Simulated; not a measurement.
Results of a calculation; reference values are marked as such.
Species: No III. Configuration: [Rn] 5f14. Code: a radial shooting solver on a logarithmic mesh with Libxc functionals. Model: Dirac Kohn-Sham, LDA (Slater exchange, Perdew-Wang correlation), spin-unpolarised, spherical densities, point nucleus.

Unscreened Slater integrals over Kohn-Sham orbitals (eV). Large and small components are both included.

F0(5f7/2,5f7/2): 23.284
F2(5f7/2,5f7/2): 11.354
F4(5f7/2,5f7/2): 7.3671
F6(5f7/2,5f7/2): 5.3959
F0(5f7/2,5f5/2): 23.716
F2(5f7/2,5f5/2): 11.586
F4(5f7/2,5f5/2): 7.5269
G2(5f7/2,5f5/2): 11.564
G4(5f7/2,5f5/2): 7.5153
G6(5f7/2,5f5/2): 5.5086
F0(5f7/2,6p3/2): 17.309
F2(5f7/2,6p3/2): 7.1613
G2(5f7/2,6p3/2): 4.4276
G4(5f7/2,6p3/2): 3.2661
F0(5f7/2,6p1/2): 19.919
G4(5f7/2,6p1/2): 4.8391
F0(5f5/2,5f5/2): 24.169
F2(5f5/2,5f5/2): 11.844
F4(5f5/2,5f5/2): 7.7068
F0(5f5/2,6p3/2): 17.472
F2(5f5/2,6p3/2): 7.0680
G2(5f5/2,6p3/2): 4.1747
G4(5f5/2,6p3/2): 3.1098
F0(5f5/2,6p1/2): 20.169
G2(5f5/2,6p1/2): 6.5096
F0(6p3/2,6p3/2): 15.002
F2(6p3/2,6p3/2): 8.1621
F0(6p3/2,6p1/2): 16.314
G2(6p3/2,6p1/2): 7.9762
F0(6p1/2,6p1/2): 18.222

Run time: the calculation behind this needed 0.25 s of wall time on one thread (processor not recorded).
